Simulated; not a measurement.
The bohrium ion Bh3+, configuration [Rn] 5f14 6d4.

Method: Dirac Kohn-Sham, PBE, spin-unpolarised, spherical densities, point nucleus; open shells are shared between the two j in proportion to 2j + 1; computed with a radial shooting solver on a logarithmic mesh with Libxc functionals.

Energy parts (eV):
part                       energy
total                 -1139702.33
kinetic                1575085.03
electron-nucleus      -3106592.31
Hartree                 409262.30
exchange-correlation    -17457.36

Orbitals (lengths in bohr, moments of r in powers of bohr; r(max) is where P^2 peaks):
orbital  occ.  eigenvalue (eV)   <1/r>      <r^2>      <r>    r(max)  small-component weight
1s1/2       2        -170195.4   169.7  0.0001634  0.01063  0.005883                1.85e-01
2s1/2       2        -33847.44   44.62   0.002345  0.04373   0.03761                4.51e-02
2p1/2       2        -32746.16   44.30   0.001551  0.03450   0.02535                4.52e-02
2p3/2       4        -24325.59   27.21   0.002705  0.04706   0.03652                3.52e-02
3s1/2       2        -8960.600   15.74    0.01541   0.1153    0.1077                1.58e-02
3p1/2       2        -8469.985   15.57    0.01362   0.1074   0.09868                1.57e-02
3p3/2       4        -6454.365   11.02    0.01962   0.1297    0.1205                1.27e-02
3d3/2       4        -5745.470   10.92    0.01444   0.1109   0.09143                1.26e-02
3d5/2       6        -5383.329   10.19    0.01597   0.1171   0.09686                1.20e-02
4s1/2       2        -2506.379   6.704    0.06965   0.2480    0.2386                6.04e-03
4p1/2       2        -2278.022   6.564    0.06829   0.2445    0.2337                5.93e-03
4p3/2       4        -1714.528   5.014    0.09296   0.2860    0.2740                4.79e-03
4d3/2       4        -1374.710   4.845    0.08907   0.2781    0.2601                4.56e-03
4d5/2       6        -1279.887   4.584    0.09625   0.2894    0.2707                4.32e-03
4f5/2       6        -832.6955   4.362    0.08409   0.2696    0.2230                3.97e-03
4f7/2       8        -805.3643   4.264    0.08730   0.2749    0.2275                3.86e-03
5s1/2       2        -636.0279   3.070     0.2754   0.4960    0.4792                2.21e-03
5p1/2       2        -538.5907   2.946     0.2899   0.5077    0.4865                2.09e-03
5p3/2       4        -383.7610   2.345     0.3936   0.5920    0.5642                1.64e-03
5d3/2       4        -246.3140   2.134     0.4569   0.6346    0.5884                1.40e-03
5d5/2       6        -223.9942   2.026     0.4962   0.6614    0.6113                1.31e-03
5f5/2       6         -66.5739   1.597     0.7930   0.8202    0.6806                8.57e-04
5f7/2       8         -62.4845   1.553     0.8368   0.8420    0.6946                8.19e-04
6s1/2       2        -126.1672   1.315      1.232    1.051    0.9751                5.94e-04
6p1/2       2         -94.2744   1.192      1.464    1.143     1.039                4.99e-04
6p3/2       4         -66.1966  0.9374      2.155    1.387     1.244                3.39e-04
6d3/2     1.6         -32.0861  0.6896      3.889    1.847     1.554                1.83e-04
6d5/2     2.4         -29.9456  0.6492      4.333    1.950     1.640                1.63e-04
7s1/2       0         -31.2139  0.5168      6.821    2.478     2.251                1.10e-04
7p1/2       0         -23.9526  0.4442      9.082    2.857     2.578                8.30e-05
7p3/2       0         -19.8577  0.3741      12.49    3.354     3.088                6.32e-05

The highest occupied level is 6d5/2 at -29.946 eV. The configuration is held as typed, so some empty levels lie below it. For comparison, the ionisation energy in NIST's Atomic Spectra Database is 37.3 eV (semi-empirical). In exact Kohn-Sham theory the highest level is minus the ionisation energy, but local and semilocal functionals leave it too shallow, through self-interaction and a potential that decays too fast; potentials with the right tail come closer.

Beside tabulated values, note that spin-unpolarised runs miss the spin-polarisation part of the exchange energy of open shells.

The run behind this needed 0.26 s (wall time) on one thread (processor not recorded).
